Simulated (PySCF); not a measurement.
Al(H)(OH)2(AsH3) (AlAsH6O2), SMILES [AsH3].[OH][AlH][OH] (of its parts, which are bonded in the computed structure), neutral, multiplicity 1. Atoms are numbered in the order given.

```xyz
10

Al    -0.7236     0.1311     1.2796
H     -1.3971    -1.2525     1.6320
O      0.5734     0.7920     2.1944
H      0.9766     0.3590     2.9517
O     -1.6330     1.2416     0.3253
H     -1.4142     2.1776     0.2863
As     0.5276    -0.5315    -1.0958
H      1.6390    -1.4897    -1.5028
H      1.1019     0.6866    -1.7945
H     -0.4330    -0.9143    -2.2049
```
Charge 0, spin multiplicity 1.

The structure is a stationary point at B3LYP-D3(BJ)/def2-SVP. The structure was generated by enumeration; whether it is a known compound was not checked. One conformer was computed; it need not be the lowest.

Two levels are set side by side: PBE/pcSseg-1 (PySCF) and HF/pcSseg-1 (PySCF). GIAO shifts against AsH3 (⁷⁵As), H2O (¹⁷O), TMS (¹H) at the same level; non-relativistic, no solvent, atoms listed together averaged. Differences are taken from unrounded values.

```
quantity                HF
--------------------  ----
δ(¹H) of H2 (ppm)     4.11
δ(⁷⁵As) of As7 (ppm)  88.7
```

Problem. What does PBE give, and how far is it from HF? (Estimate from the structure and the level; the computed values follow.)

Solution. 
```json
[
 {"quantity": "δ(¹H) of H2 (ppm)", "PBE": "4.77", "PBE minus HF": "0.66"},
 {"quantity": "δ(⁷⁵As) of As7 (ppm)", "PBE": "90.0", "PBE minus HF": "1.3"}
]
```

Rough cost on one machine, each run with all the roots and properties that it gave: HF against PBE within a factor of 2.
